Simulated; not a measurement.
A set of 12 reactions (group exchange), with CCSD(T)/CBS values in kJ/mol:

```tsv
reaction	ΔE
`C[SiH](O)C=O` + `[SnH4]` → `O=C[SiH](O)[SnH3]` + CH₄	-10.9
`C[AsH]C[SiH3]` + `[AlH3]` → `C[AsH][AlH2]` + `C[SiH3]`	-79.6
`OB([SiH3])N[SiH3]` + `C[AsH]C` → `C[AsH]C[SiH3]` + `OBN[SiH3]`	-23.8
`OB([SiH3])N[SiH3]` + `C#CC` → `CB(O)[SiH3]` + `C#CN[SiH3]`	145.5
`O[Si](O)(F)O[SiH3]` + `C=C` → `C=C[Si](O)(O)O[SiH3]` + H–F	151.5
`[CH3][SbH][SH]` + `NCSS` → `[SH][SbH2]` + `CNCSS`	53.7
`[OH][Hf]([Cl])([Cl])[Cl]` + `CCOC` → `C[O][Hf]([Cl])([Cl])[Cl]` + `CCO`	2.8
`BC(=C)[SiH2][SiH3]` + CH₄ → `BC(=C)[SiH2]C` + SiH₄	6.4
`CC(C)(C)[O][Ge][Cl]` + CH₃OH → `[OH][Ge][Cl]` + `COC(C)(C)C`	-7.0
`CO[SiH](O)Br` + `OC([SiH3])Cl` → `CO[SiH](O)[SiH3]` + `OC(Cl)Br`	158.0
`C[CH](O)[InH][SH]` + CH₄ → `[CH3][InH][SH]` + `CCO`	-14.9
`[SiH3]N[SiH](Cl)Cl` + `C[SiH3]` → `C[SiH2][SiH](Cl)Cl` + `N[SiH3]`	77.8
```

Calculated with an electronic-structure code (gas phase, PBE0-D4/def2-TZVP geometries, no zero-point term in ΔE). CCSD(T)/CBS is the MP2 limit (def2-TZVPP, def2-QZVPP) plus CCSD(T) − MP2 in def2-TZVPP, frozen cores. This one scheme is used for every species. Functionals use def2-TZVPP. B3LYP here is the variant with VWN-RPA as its local correlation; programs differ in this. Elements past krypton have def2 core potentials. For As, Br, Ge, Hf, In, Sb, Sn outer-core shells are correlated without core-valence functions, which leaves a few kJ/mol of doubt a bond. Scalar relativity is left out up to krypton. One conformer a species, not always the lowest.

Q: Give the mean, mean absolute and largest difference (level minus CCSD(T)/CBS, kJ/mol) for: PBE0-D4, ωB97X-V, ωB97M-V, B2PLYP, PBE, r2SCAN, PBE0, B3LYP, MP2/def2-TZVPP, CCSD/def2-TZVPP, HF/def2-QZVPP, MP2/def2-QZVPP, SCS-MP2/def2-QZVPP, CCSD/CBS(def2). (An estimate is asked.)

A: The calculation gave: 
| level | mean | mean absolute | largest |
| --- | --- | --- | --- |
| PBE0-D4 | -4.0 | 7.0 | -14.2 |
| ωB97X-V | -1.2 | 4.3 | -8.8 |
| ωB97M-V | -0.3 | 3.6 | 10.0 |
| B2PLYP | -0.8 | 3.6 | 9.2 |
| PBE | -6.1 | 11.1 | -28.0 |
| r2SCAN | -1.6 | 5.7 | -9.9 |
| PBE0 | -4.5 | 7.3 | -15.0 |
| B3LYP | -2.4 | 5.8 | 13.0 |
| MP2/def2-TZVPP | 0.5 | 3.3 | 8.0 |
| CCSD/def2-TZVPP | 0.1 | 3.7 | 8.8 |
| HF/def2-QZVPP | 2.3 | 11.5 | 34.7 |
| MP2/def2-QZVPP | 0.7 | 3.2 | 7.0 |
| SCS-MP2/def2-QZVPP | 0.9 | 3.9 | 8.3 |
| CCSD/CBS(def2) | 0.3 | 1.9 | 5.2 |

The largest T1 diagnostic in the set is 0.015, for `O=C[SiH](O)[SnH3]` (customary mark 0.02).

CCSD(T)/CBS is a level of theory with its own doubt, and the functionals carry their triple-zeta basis error, so these figures describe this set and don't rank the functionals.

Wall times of runs on species here (2 to 18 atoms): PBE0-D4/def2-TZVPP single point (42 runs), 0.15 to 13 s each on 2 to 4 threads, plus one NVIDIA H100 GPU for 4 of the runs; B97M-V/def2-TZVPP single point (35 runs), 0.45 to 28 s each on 2 to 4 threads, plus one NVIDIA H100 GPU for 2 of the runs; MP2/def2-QZVPP single point (31 runs), 4.8 to 57 s each on 2 to 4 threads, plus one NVIDIA H100 GPU for 6 of the runs; PBE0-D4/def2-TZVP vibrational analysis (33 runs), 1.2 s to 5.9 min each on 2 to 4 threads, plus one NVIDIA H100 GPU for one of the runs. They ran on various AMD EPYC, Arm Neoverse and Intel Xeon processors (where recorded). Some hosts and some GPUs were shared, and the program was a development build.
